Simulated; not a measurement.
Results of a calculation; reference values are marked as such.
All-electron atom: Al in [Ne] 3s2 3p1 (the NIST ground configuration). Code: a radial shooting solver on a logarithmic mesh with Libxc functionals. Model: scalar-relativistic Kohn-Sham, PBE, spin-unpolarised, spherical densities, point nucleus.

Local quantities along the radius. ELF = 1/(1 + alpha^2) is the electron localisation function; alpha = (tau - tau_W)/tau_unif compares the Pauli kinetic energy density with that of the uniform gas. tau is taken from the large components.

```
   r/bohr * ELF (the largest magnitude, 1, reaches the edge; | marks zero)
  0.00834 |                                                      *
  0.01077 |                                                      *
  0.01392 |                                                      *
  0.01798 |                                                      *
  0.02322 |                                                      *
     0.03 |                                                      *
  0.03875 |                                                      *
  0.05005 |                                                      *
  0.06466 |                                                      *
  0.08352 |                                                     *
   0.1079 |                                                 *
   0.1394 |                                  *
     0.18 |             *
   0.2307 |          *
    0.298 |                        *
   0.3849 |                                        *
   0.4972 |                                              *
   0.6423 |                                              *
   0.8297 |                                        *
    1.072 |               *
    1.384 |   *
    1.788 |                 *
     2.31 |                                              *
    2.984 |                                              *
    3.855 |                                 *
    4.979 |            *
    6.432 |  *
    8.309 *
    10.73 *
```

On this mesh the ELF has minima near r = 0.20, 1.4 bohr, which separate the shells, and maxima near 0.57 (0.87), 2.6 (0.88).

Timing: the run behind this took 0.12 s of wall time on one thread of Intel Xeon Platinum 8259CL. The host was shared with other jobs.
